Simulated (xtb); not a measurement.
As7Ga7H20 nanodot (charge 0, multiplicity 1), GFN2-xTB (xtb). Convergence was not reached.

```
xtb start.xyz --ohess tight --gfn 2 --chrg 0 --uhf 0 --iterations 400

# start.xyz
34

As    -2.272180     0.566155     0.593817
Ga    -0.801359    -0.833562     2.109323
Ga    -0.831418     2.081085    -0.821628
As     0.594033    -2.274546     0.570698
As     0.595712     0.576136    -2.267705
Ga     2.129171    -0.813004    -0.812265
Ga    -3.885648    -0.862787    -0.899468
As    -2.131809    -2.130622    -2.133886
Ga    -0.911362    -3.884129    -0.846311
Ga    -0.882097    -0.869114    -3.883556
As     0.836070     0.826430     3.511666
As     0.838926     3.502541     0.832047
Ga     2.504332     2.527224     2.521529
As     3.499026     0.838008     0.842705
H     -2.896693     1.562475     1.565097
H     -1.541617    -1.550980     3.343099
H     -1.545960     3.329317    -1.541965
H      1.562935    -2.906623     1.561739
H      1.566271     1.566703    -2.889834
H      3.340927    -1.549026    -1.539272
H     -4.680307     0.170176    -1.752362
H     -4.699000    -1.745774     0.145511
H     -2.997579    -2.995942    -3.002283
H      0.151693    -4.694980    -1.744343
H     -1.757666    -4.684599     0.160694
H      0.155651    -1.742149    -4.696360
H     -1.746752     0.169607    -4.683567
H      0.045842     1.550324     4.569475
H      1.564873     0.040833     4.560892
H      0.070656     4.581430     1.556905
H      1.582596     4.539368     0.041427
H      3.440341     3.435534     3.448418
H      4.622406     0.091775     1.524508
H      4.500873     1.603783     0.012087
```

The last lines of the output:

```
        37        2.0000           -2.2839611             -62.1497
        38        1.9999           -2.2597054             -61.4897 (HOMO)
        39        0.0001           -2.2407615             -60.9742 (LUMO)
        40                         -2.2097380             -60.1300
        41                         -2.1759697             -59.2111
        42                         -2.1723111             -59.1116
        43                         -2.1130106             -57.4979
       ...                                ...                  ...
       146                         12.4265803             338.1445
      -------------------------------------------------------------
                  HL-Gap            0.0189439 Eh            0.5155 eV
             Fermi-level           -2.2502334 Eh          -61.2320 eV


         :::::::::::::::::::::::::::::::::::::::::::::::::::::
         ::                     SUMMARY                     ::
         :::::::::::::::::::::::::::::::::::::::::::::::::::::
         :: total energy            -185.978899805361 Eh    ::
         :: gradient norm             41.914086039247 Eh/a0 ::
         :: HOMO-LUMO gap              0.515489360083 eV    ::
         ::.................................................::
         :: SCC energy              -186.076897681965 Eh    ::
         :: -> isotropic ES         -210.867968582032 Eh    ::
         :: -> anisotropic ES         -3.886499680075 Eh    ::
         :: -> anisotropic XC          0.528943346637 Eh    ::
         :: -> dispersion             -0.185075985884 Eh    ::
         :: repulsion energy           0.097997876604 Eh    ::
         :: add. restraining           0.000000000000 Eh    ::
         :: total charge              -0.000000000000 e     ::
         :::::::::::::::::::::::::::::::::::::::::::::::::::::

last geometry written to: xtblast.xyz

########################################################################
[ERROR] Program stopped due to fatal error
-7- Geometry optimization failed
-6- xtb_geoopt: Trying to recover from failed geometry optimization
-5- xtb_geoopt: Geometry optimization did not converge
-4- optimizer_ancopt: Could not relax/optimize structure
-3- optimizer_relax: SCF not converged, aborting...
-2- xtb_calculator_singlepoint: Electronic structure method terminated
-1- scf: Self consistent charge iterator did not converge
########################################################################
```
